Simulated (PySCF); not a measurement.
C4H10BO2, charge +1, singlet, at a GFN2-xTB geometry (a state made from the parent by changing its charge); HF/6-31G run with PySCF.

Starting point, a job that works:

Here is a job for PySCF.
```python
from pyscf import gto, scf

mol = gto.Mole()
mol.atom = '''
    C     3.08816352    0.52188697    0.40941186
    C     2.49696356   -0.74970514   -0.16352608
    O     1.08456155   -0.63337810   -0.34427484
    B    -0.01691134   -0.08560549   -0.34755092
    O    -1.12552942    0.42599798   -0.49767055
    C    -2.51771601    0.64465589   -0.26296482
    C    -3.02515910   -0.20295747    0.88541441
    H     2.91638472    1.36473831   -0.25548397
    H     2.66344998    0.74489984    1.38502704
    H     4.16006899    0.38716791    0.52409368
    H     2.65161723   -1.60183455    0.50511035
    H     2.91492336   -0.97873443   -1.14839874
    H    -2.62968405    1.71286070   -0.05435373
    H    -3.02913989    0.40056828   -1.19890596
    H    -2.89600898   -1.26159596    0.67423300
    H    -2.50799471    0.04201753    1.80978964
    H    -4.08482880   -0.00630072    1.02219428
'''
mol.basis = '6-31g'
mol.charge = 1
mol.verbose = 3
mol.build()

mf = scf.RHF(mol)
mf.kernel()
```

It converges to -331.40636 Eh.

Edit:
```diff
 mol.charge = 1
+mol.max_memory = 4
 mol.build()
```

**Question.** What does the program do after this edit?

**Answer.** max_memory was typed in GB, but PySCF reads MB. The program accepts it and gives the same energy as the correct input, -331.40636 Eh, but the run is slower: roughly 8 s against 1 s (rough timings on shared cores). Here the slip costs time, not accuracy.

Edit:
```diff
-    O     1.08456155   -0.63337810   -0.34427484
+0     1.08456155   -0.63337810   -0.34427484
```

**Question.** Predict the outcome of the edited job.

**Answer.** The element symbol of atom 3 was typed as 0. The run stops with an error: `pyscf.lib.exceptions.BasisNotFoundError: Basis set not found for X in 6-31g`.
